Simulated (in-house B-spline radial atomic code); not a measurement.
Mt²⁺. Computed with a B-spline radial atomic code. Model: all-electron spherical atom, spin shells full or empty, radial basis limit, no spin-orbit coupling, Breit or QED, empty-state partial waves extrapolated as (l+1/2)^-4, RPA, G0W0 and static COHSEX of the highest shell as one setting changes (uncorrelated shells keep exact exchange).

Configuration taken from the isoelectronic series.

Without the two-electron picture change, core correlation of heavy ions comes too large.

Given: element Mt; charge 2; filled core Rn; hamiltonian one-electron scalar X2C; mean-field start HSE06; highest l of empty states 9; nuclear rms radius 6.0196 fm; highest mean-field shell 7s down.

Shell: 5f 7 7, 6d 5 0, 7s 1 1 (electrons up and down).

```tsv
lowest nl shells left uncorrelated	RPA correlation energy (hartree)	G0W0 level (eV)	G0W0 minus most complete (meV)	COHSEX level (eV)	removal by RPA minus most complete (meV)
0	-10.307	-28.343	0	-30.908	0
1	-9.8921	-28.343	0.1	-30.908	-0.1
2	?	?	?	?	?
3	-8.9405	-28.343	0.3	-30.908	-0.1
4	-8.7294	-28.345	-1.2	-30.912	1.5
5	-8.0662	-28.344	-0.6	-30.911	0.8
6	-6.9384	-28.34	3.2	-30.905	-2.1
7	-6.747	-28.346	-2.2	-30.918	3.2
8	-6.1603	-28.345	-1.6	-30.92	2
9	-5.1164	-28.335	8.1	-30.905	-7.1
10	?	?	?	?	?
11	-3.448	-28.314	29.5	-30.884	-16.4
12	-2.9553	-28.317	26.6	-30.9	-15.8
13	-2.067	-28.293	50.2	-30.85	-40.7
14	-1.8824	-28.327	16.7	-30.922	-19.2
15	-1.2695	-28.178	164.9	-30.82	-224.7
16	-0.25591	-27.823	520	-30.262	-492.7
17	-0.050234	-27.001	1342.6	-28.905	-1669.3
```

(1) What follows for lowest nl shells left uncorrelated = 10?

(2) What follows for lowest nl shells left uncorrelated = 2?

Answers

(1) RPA correlation energy -3.5987 hartree; G0W0 level -28.303 eV; G0W0 minus most complete 40.7 meV; COHSEX level -30.857 eV; removal by RPA minus most complete -27.2 meV.

(2) RPA correlation energy -9.6402 hartree; G0W0 level -28.344 eV; G0W0 minus most complete -0.3 meV; COHSEX level -30.909 eV; removal by RPA minus most complete 0.3 meV.

Run times: 18 timed runs behind this needed 8 to 53 s of wall time each (median 28 s), on one thread of Arm Neoverse N1. The hosts were shared with other jobs.
